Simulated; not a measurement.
Species: the curium ion Cm39+. Configuration: [Kr] 4d10 4f11.

Calculated with a radial shooting solver on a logarithmic mesh with Libxc functionals: Dirac Kohn-Sham, PBE, spin-unpolarised, spherical densities, point nucleus; open shells are shared between the two j in proportion to 2j + 1.

Energy parts (eV):
total: -831082.19
kinetic: 1051178.68
electron-nucleus: -2090977.49
Hartree: 221278.84
exchange-correlation: -12562.22

Orbitals (lengths in bohr, moments of r in powers of bohr; r(max) is where P^2 peaks; r(90%) holds 90 % of the orbital's charge):
| orbital | occ. | eigenvalue (eV) | r(90%) | <1/r> | r(max) | <r> |
|---|---|---|---|---|---|---|
| 1s1/2 | 2 | -130082.7 | 0.0238 | 133.4 | 0.007484 | 0.01278 |
| 2s1/2 | 2 | -25842.17 | 0.0838 | 34.03 | 0.04537 | 0.05279 |
| 2p1/2 | 2 | -24995.20 | 0.0724 | 33.87 | 0.03199 | 0.04251 |
| 2p3/2 | 4 | -20245.87 | 0.0867 | 23.95 | 0.04147 | 0.05331 |
| 3s1/2 | 2 | -7638.464 | 0.203 | 12.34 | 0.1283 | 0.1375 |
| 3p1/2 | 2 | -7256.809 | 0.195 | 12.21 | 0.1184 | 0.1288 |
| 3p3/2 | 4 | -6143.351 | 0.222 | 9.585 | 0.1370 | 0.1480 |
| 3d3/2 | 4 | -5556.144 | 0.198 | 9.485 | 0.1050 | 0.1272 |
| 3d5/2 | 6 | -5335.484 | 0.205 | 8.980 | 0.1098 | 0.1328 |
| 4s1/2 | 2 | -2946.458 | 0.417 | 5.410 | 0.2821 | 0.2923 |
| 4p1/2 | 2 | -2772.440 | 0.418 | 5.300 | 0.2773 | 0.2892 |
| 4p3/2 | 4 | -2458.366 | 0.464 | 4.409 | 0.3112 | 0.3230 |
| 4d3/2 | 4 | -2187.165 | 0.462 | 4.256 | 0.2968 | 0.3147 |
| 4d5/2 | 6 | -2128.199 | 0.475 | 4.083 | 0.3060 | 0.3241 |
| 4f5/2 | 4.71429 | -1777.861 | 0.456 | 3.873 | 0.2532 | 0.3014 |
| 4f7/2 | 6.28571 | -1760.908 | 0.462 | 3.809 | 0.2571 | 0.3056 |

The highest occupied level is 4f7/2 at -1760.9 eV. Summed over all electrons, <r^2> = 3.606 bohr^2, which gives a Langevin (diamagnetic) susceptibility term of -2.86 x 10^-6 cm^3/mol. For comparison, the ionisation energy in NIST's Atomic Spectra Database is 1730 eV (theoretical). In exact Kohn-Sham theory the highest level is minus the ionisation energy, but local and semilocal functionals leave it too shallow, through self-interaction and a potential that decays too fast; potentials with the right tail come closer.

Beside tabulated values, note that spin-unpolarised runs miss the spin-polarisation part of the exchange energy of open shells.

Run time: the run behind this took 0.1 s of wall time on one thread (processor not recorded).
